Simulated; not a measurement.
Correlation energies from several functionals, in hartree. Species: Cd [Kr] 4d10 5s2; Lr3+ [Rn] 5f14; Ag [Kr] 4d10 5s1; Ir44+ [Ar] 3d10 4s2 4p3; Mg2+ [Ne]. Method: non-relativistic Kohn-Sham, exchange-only LDA, spin-polarised, spherical densities, point nucleus; computed with a radial shooting solver on a logarithmic mesh with Libxc functionals. Every spin shell is full or empty, so the densities are truly spherical. Functionals are evaluated on that one density, not self-consistently.

functional       Cd     Lr3+       Ag    Ir44+      Mg2+
PW92        -4.5479  -10.977  -4.4377  -4.0878  -0.81651
VWN5        -4.5677  -11.020  -4.4573  -4.1018  -0.82069
PZ          -4.5461  -10.992  -4.4352  -4.0927  -0.81353
Chachiyo    -4.4868  -10.869  -4.3775  -4.0530  -0.80116
PBE         -2.5306  -6.6167  -2.4683  -1.8791  -0.37285
PBEsol      -2.8675  -7.3594  -2.7966  -2.1730  -0.43927
PW91        -2.7338  -7.0771  -2.6664  -2.1432  -0.41074
TPSS        -2.5334  -6.6131  -2.4691  -1.8829  -0.37620
revTPSS     -2.5661  -6.6570  -2.5002  -1.8963  -0.38584
r2SCAN      -2.5543  -6.6788  -2.4886  -1.9240  -0.36742
Tao-Mo      -2.4436  -6.5007  -2.3821  -1.8159  -0.33668

Run times: 5 timed runs behind this needed 0.15 to 0.55 s of wall time each (median 0.35 s), on one thread (processor not recorded).
